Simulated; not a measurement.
Problem. Coulomb parameter of the 6d shell of the lawrencium ion Lr+ in the model configuration [Rn] 5f14 6d1 7s1, as a second difference U = [E(n + 0.25) + E(n - 0.25) - 2 E(n)] / (0.25)^2 with all orbitals relaxed. "Bare": the charge of the atom changes with n. "Screened": the 7s shell takes up the change at fixed total charge, which measures U(6d,6d) + U(7s,7s) - 2 U(6d,7s). Method: Dirac Kohn-Sham, PBE, spin-unpolarised, spherical densities, finite nucleus; open shells are shared between the two j in proportion to 2j + 1; Fermi nuclear charge, rms radius 5.95 fm (estimated from 0.836 A^(1/3) + 0.57 fm); computed with a radial shooting solver on a logarithmic mesh with Libxc functionals. Estimate both.

Solution. U(bare) = 7.269 eV, U(screened by 7s) = 0.150 eV.

Run times: 5 timed runs behind this took 0.2 to 0.21 s of wall time each (median 0.21 s), on one thread (processor not recorded).
